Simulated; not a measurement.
Am XXXV, configuration [Kr] 4d10 4f14 5s1 (the NIST ground configuration). All-electron calculation, scalar-relativistic Kohn-Sham, PBEsol, spin-polarised, spherical densities, finite nucleus; open shells are filled with parallel spins first (spin-orbit coupling, left out, can overturn this in heavy ions); Fermi nuclear charge, rms radius 5.9048 fm. Program: a radial shooting solver on a logarithmic mesh with Libxc functionals.

Normalised radial functions P(r) = r R(r), r in bohr:

| r | 4p down | 4d up | 5s up |
|---|---|---|---|
| 0.0006021 | 0.0057 | 0.0000 | 0.1361 |
| 0.0006843 | 0.0069 | 0.0000 | 0.1480 |
| 0.0007777 | 0.0085 | 0.0000 | 0.1607 |
| 0.0008839 | 0.0104 | 0.0001 | 0.1741 |
| 0.001005 | 0.0128 | 0.0001 | 0.1882 |
| 0.001142 | 0.0157 | 0.0001 | 0.2031 |
| 0.001308 | 0.0194 | 0.0001 | 0.2195 |
| 0.001487 | 0.0238 | 0.0002 | 0.2355 |
| 0.00169 | 0.0291 | 0.0003 | 0.2518 |
| 0.001921 | 0.0356 | 0.0004 | 0.2682 |
| 0.002183 | 0.0434 | 0.0005 | 0.2843 |
| 0.002481 | 0.0530 | 0.0008 | 0.2998 |
| 0.00282 | 0.0647 | 0.0011 | 0.3142 |
| 0.003205 | 0.0788 | 0.0015 | 0.3268 |
| 0.003642 | 0.0957 | 0.0021 | 0.3371 |
| 0.00414 | 0.1161 | 0.0029 | 0.3440 |
| 0.004705 | 0.1405 | 0.0041 | 0.3466 |
| 0.005348 | 0.1695 | 0.0057 | 0.3438 |
| 0.006127 | 0.2061 | 0.0081 | 0.3334 |
| 0.006963 | 0.2465 | 0.0113 | 0.3153 |
| 0.007914 | 0.2934 | 0.0157 | 0.2877 |
| 0.008995 | 0.3470 | 0.0217 | 0.2494 |
| 0.01022 | 0.4075 | 0.0299 | 0.1994 |
| 0.01162 | 0.4744 | 0.0411 | 0.1370 |
| 0.01321 | 0.5465 | 0.0562 | 0.0625 |
| 0.01501 | 0.6219 | 0.0763 | -0.0231 |
| 0.01706 | 0.6974 | 0.1030 | -0.1174 |
| 0.01939 | 0.7683 | 0.1380 | -0.2164 |
| 0.02204 | 0.8283 | 0.1833 | -0.3142 |
| 0.02504 | 0.8691 | 0.2408 | -0.4026 |
| 0.02846 | 0.8811 | 0.3126 | -0.4721 |
| 0.03261 | 0.8501 | 0.4063 | -0.5124 |
| 0.03706 | 0.7685 | 0.5114 | -0.5071 |
| 0.04212 | 0.6269 | 0.6317 | -0.4500 |
| 0.04788 | 0.4208 | 0.7635 | -0.3358 |
| 0.05441 | 0.1528 | 0.8994 | -0.1661 |
| 0.06185 | -0.1643 | 1.0278 | 0.0474 |
| 0.07029 | -0.5048 | 1.1323 | 0.2817 |
| 0.07989 | -0.8301 | 1.1921 | 0.5018 |
| 0.0908 | -1.0906 | 1.1837 | 0.6648 |
| 0.1032 | -1.2317 | 1.0842 | 0.7264 |
| 0.1173 | -1.2049 | 0.8761 | 0.6522 |
| 0.1333 | -0.9802 | 0.5534 | 0.4305 |
| 0.1515 | -0.5591 | 0.1270 | 0.0828 |
| 0.1736 | 0.0562 | -0.4038 | -0.3565 |
| 0.1973 | 0.7079 | -0.9217 | -0.7379 |
| 0.2242 | 1.3218 | -1.3911 | -0.9804 |
| 0.2548 | 1.7918 | -1.7466 | -0.9964 |
| 0.2896 | 2.0407 | -1.9384 | -0.7469 |
| 0.3292 | 2.0418 | -1.9454 | -0.2624 |
| 0.3741 | 1.8253 | -1.7814 | 0.3583 |
| 0.4252 | 1.4656 | -1.4910 | 0.9722 |
| 0.4833 | 1.0552 | -1.1373 | 1.4343 |
| 0.5493 | 0.6771 | -0.7854 | 1.6441 |
| 0.6243 | 0.3836 | -0.4863 | 1.5796 |
| 0.7096 | 0.1895 | -0.2666 | 1.3018 |
| 0.8129 | 0.0757 | -0.1211 | 0.9005 |
| 0.9239 | 0.0267 | -0.0492 | 0.5434 |
| 1.05 | 0.0078 | -0.0167 | 0.2778 |
| 1.193 | 0.0018 | -0.0047 | 0.1184 |
| 1.356 | 0.0003 | -0.0010 | 0.0412 |
| 1.542 | 0.0000 | -0.0002 | 0.0115 |
| 1.752 | 0.0000 | 0.0000 | 0.0025 |

4p down: eigenvalue -2186.1 eV, 2 radial nodes at r = 0.0580, 0.172 bohr, <r> = 0.324 bohr, 90 % of the charge inside 0.466 bohr. 4d up: eigenvalue -1817.3 eV, 1 radial node at r = 0.157 bohr, <r> = 0.333 bohr, 90 % of the charge inside 0.489 bohr. 5s up: eigenvalue -1260.8 eV, 4 radial nodes at r = 0.0145, 0.0602, 0.156, 0.348 bohr, <r> = 0.572 bohr, 90 % of the charge inside 0.796 bohr.

Time and hardware: the calculation behind this took 0.21 s of wall time on one thread (processor not recorded).
